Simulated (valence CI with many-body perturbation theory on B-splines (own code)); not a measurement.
The numbers below are computed, except where a source is named.
**A CI+MBPT run for At71+**

Method: relativistic CI+MBPT: four valence electrons over a frozen Dirac-Fock core [Ne], a basis of 11 s, 11 p, 10 d, 8 f, 5 g, 2 h functions for each j, with the one-electron correlation potential Σ1 (screened to all orders), the two-electron term Σ2, the three-electron term Σ3, Breit, model QED; selected single and double excitations, second order for the rest, scaled by the run's own slope (own B-spline code, finite nucleus).

Command, and the settings that its task file holds:

```sh
python run_cv.py task.json out
```

```
atom At  Z=85  mass_number=210  rms_radius_fm=5.5391
core [Ne]
valence 3s2 3p2
avg = 1
basis = M
breit = 1
cap = 32000
capref = 2000
cscale = 1
de = 0.0
dress = 0
eps = 2e-08
extrap = 1
h = 0.27
hh = 1
l2 = 3
lcore = 6
maxit = 60
n2 = 5
natural = 1
nlev = 150
nno = [5, 5, 5, 4, 2, 1]
nroot = 36
nsp = [6, 6, 5, 4, 3, 1]
pt2 = 1
qed = 1
rpa = 1
s1 = 1
s2 = 1
s3 = 1
screen = 1
tol = 2e-05
whole = 1
```

Q: Roughly how long does this run take on one core of Intel(R) Xeon(R) Platinum 8259CL CPU @ 2.50GHz (Skylake/Cascade Lake), and how much memory?

A: 2.3 min on 1 thread of Intel(R) Xeon(R) Platinum 8259CL CPU @ 2.50GHz (Skylake/Cascade Lake), on a shared host, peak memory 0.89 GiB.

Log. The first blocks belong to the next ion, which gives the ionisation energy. Fields: 2J, parity (1 odd), roots, reference size, generating configurations, candidates as configurations/state functions, variational space P, stored matrix elements, Davidson steps; e2 is the range of second-order energies in hartree. The first line gives the box (bohr), its intervals, the orbitals and the steps of their self-consistent field. Window is the range of levels sought, series limit the energy at which the first omitted orbital would enter, core excitation an estimate of the first excitation out of the core, left out the lowest levels not solved, and shifts from estimates the range by which levels moved from their first estimate, all in cm⁻¹.

```
rmax 2.6 intervals 56 orbitals 83 references ['3s2 3p2', '3s2 3p 3d', '3s 3p3', '3s2 3d2', '3s 3p2 3d'] scf 2 t 1.1
2J=1 par=1 roots 2 ref 37 generators 3 cand 4466/6636 P 2091/3122 nnz 1.8e+06 it 5
2J=1 par=1 roots 2 ref 37 generators 7 cand 3755/5807 P 2590/3933 nnz 2.7e+06 it 4
   second order: generators 8 cand 3256/4996 e2 -0.00001 -0.00000
reference levels 1212, estimated 405, window 22778598 1/cm; series limit 63590790, core excitation 89109557
2J=0 par=0 roots 13 ref 61 generators 16 cand 16696/29502 P 4150/6400 nnz 2.8e+06 it 6
2J=0 par=0 roots 13 ref 61 generators 22 cand 14247/25663 P 13390/22599 nnz 2.9e+07 it 7
   second order: generators 28 cand 17344/37936 e2 -0.00004 -0.00000
2J=2 par=0 roots 18 ref 125 generators 16 cand 20751/84527 P 1987/6400 nnz 4.4e+06 it 7
2J=2 par=0 roots 18 ref 125 generators 19 cand 19658/81052 P 8424/32000 nnz 6.9e+07 it 7
   second order: generators 24 cand 23656/119609 e2 -0.00069 -0.00022
2J=4 par=0 roots 27 ref 164 generators 25 cand 22176/120512 P 1860/6395 nnz 4.6e+06 it 5
2J=4 par=0 roots 27 ref 164 generators 27 cand 21458/118409 P 7623/32000 nnz 6.6e+07 it 7
   second order: generators 36 cand 29363/212847 e2 -0.00297 -0.00077
2J=4 par=1 roots 25 ref 164 generators 20 cand 22228/120762 P 1697/6397 nnz 4.6e+06 it 7
2J=4 par=1 roots 25 ref 164 generators 25 cand 21489/118092 P 7258/31991 nnz 7e+07 it 9
   second order: generators 29 cand 25172/179899 e2 -0.00432 -0.00075
2J=2 par=1 roots 23 ref 134 generators 21 cand 20766/84743 P 2142/6395 nnz 4e+06 it 5
2J=2 par=1 roots 23 ref 134 generators 25 cand 19635/81422 P 9017/31995 nnz 6.4e+07 it 7
   second order: generators 33 cand 24737/130634 e2 -0.00214 -0.00042
2J=6 par=1 roots 19 ref 138 generators 16 cand 22488/133746 P 1794/6393 nnz 4.5e+06 it 6
2J=6 par=1 roots 19 ref 138 generators 20 cand 21485/130428 P 7099/32000 nnz 7e+07 it 9
   second order: generators 27 cand 28388/226692 e2 -0.00346 -0.00118
2J=6 par=0 roots 16 ref 123 generators 12 cand 22500/133486 P 1555/6394 nnz 5e+06 it 5
2J=6 par=0 roots 16 ref 123 generators 17 cand 21647/130151 P 6404/31999 nnz 7.5e+07 it 7
   second order: generators 22 cand 27483/216214 e2 -0.00212 -0.00090
2J=0 par=1 roots 10 ref 50 generators 13 cand 16622/29128 P 3968/6399 nnz 3.1e+06 it 4
2J=0 par=1 roots 10 ref 50 generators 17 cand 14253/25279 P 13276/23678 nnz 3.4e+07 it 5
   second order: generators 19 cand 10839/22958 e2 -0.00003 -0.00000
2J=8 par=1 roots 12 ref 86 generators 9 cand 21289/124621 P 1702/6400 nnz 4.5e+06 it 5
...
2J=10 par=0 roots 3 ref 28 generators 8 cand 16206/95536 P 6436/31998 nnz 8.6e+07 it 5
   second order: generators 9 cand 11708/69935 e2 -0.00051 -0.00015
2J=10 par=1 roots 4 ref 39 generators 5 cand 16104/95471 P 2046/6396 nnz 4.3e+06 it 5
2J=10 par=1 roots 4 ref 39 generators 9 cand 16109/95666 P 6732/31995 nnz 8.1e+07 it 9
   second order: generators 10 cand 11423/70067 e2 -0.00054 -0.00025
2J=12 par=1 roots 1 ref 12 generators 2 cand 8456/51230 P 2039/6400 nnz 5.1e+06 it 4
2J=12 par=1 roots 1 ref 12 generators 2 cand 7370/47342 P 4349/19626 nnz 4.6e+07 it 4
   second order: generators 4 cand 13321/80170 e2 -0.00010 -0.00010
left out: unestimated 33012675, estimated 24141512, shifts from estimates -251 to 290
operators 1.5
```

The Davidson iterations converged.

The last digits are not significant, and no measured levels were compared; by estimate large intervals hold to a few tenths of a per cent, small ones and those within an open d or f shell to about a per cent. Among the levels kept, up to 580 cm⁻¹ of a level comes from second order outside the variational space, and about a tenth of that is noise between levels of different J, which matters for small intervals.

| Property | Result |
| --- | --- |
| Valence energy | -1420.769 hartree |
| Ionisation energy | 9329.1 eV (NIST: 9330 ± 60 eV (theoretical)) |
| Reference configurations for the orbitals | 3s2 3p2, 3s2 3p 3d, 3s 3p3, 3s2 3d2, 3s 3p2 3d |
| Radial orbitals | 83 |
| Box radius | 2.617 bohr |
| Largest variational space | 32000 |
| Lowest levels | (3s^2 3p1/2^2) J=0 0.0, (3s^2 3p1/2 3p3/2) J=1 690.0, (3s^2 3p1/2 3p3/2) J=2 700.7, (3s 3p1/2^2 3p3/2) J=2 903.2, (3s 3p1/2^2 3p3/2) J=1 933.7, (3s^2 3p1/2 3d3/2) J=2 952.3, (3s^2 3p1/2 3d3/2) J=1 1008.5, (3s^2 3p1/2 3d5/2) J=2 1130.7, (3s^2 3p1/2 3d5/2) J=3 1132.9, (3s 3p1/2^2 3d3/2) J=1 1170.9, (3s 3p1/2^2 3d3/2) J=2 1180.0, (3s 3p1/2^2 3d5/2) J=3 1343.7, (3s 3p1/2^2 3d5/2) J=2 1360.5, (3s^2 3p3/2^2) J=2 1399.7 eV |

Levels are named by their leading jj configuration (3d3/2^4 stands for four electrons in 3d with j = 3/2), which in mixed levels can hold well under half, so a name can repeat and another be missing.
